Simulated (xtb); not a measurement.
C5H5In, triplet, at the geometry of the source list (GFN-xTB shapes and energies of metal compounds can be far from the true ones) (the spin is typed, not shown lowest).

The xtb input:
```
$ xtb mol.xyz --gfn 2 --uhf 2 --etemp 3000 --json

# file mol.xyz
11

In     1.50180000     0.15170000    -1.54640000
C      0.36990000    -1.04090000     0.48350000
C     -0.63820000    -0.90110000    -0.48390000
C     -0.91920000     0.46900000    -0.62320000
C     -0.08390000     1.17480000     0.25720000
C      0.71380000     0.24120000     0.94120000
H      0.72700000    -1.97450000     0.89300000
H     -1.19070000    -1.70740000    -0.94410000
H     -1.72360000     0.89110000    -1.20750000
H     -0.13520000     2.23310000     0.46670000
H      1.37820000     0.46310000     1.76370000
```

### Question
Give the dipole moment at the level GFN2-xTB (xtb 6.7.1).

### Answer
1.23 D

### Question
Predict the total energy (a free energy at this electronic temperature) from GFN2-xTB.

### Answer
-14.3066 Eh

### Question
What is the computed partial charges in atom order (GFN2-xTB)?

### Answer
In1 0.19, C2 -0.06, C3 -0.06, C4 -0.06, C5 -0.06, C6 -0.06, H7 0.02, H8 0.02, H9 0.02, H10 0.02, H11 0.02
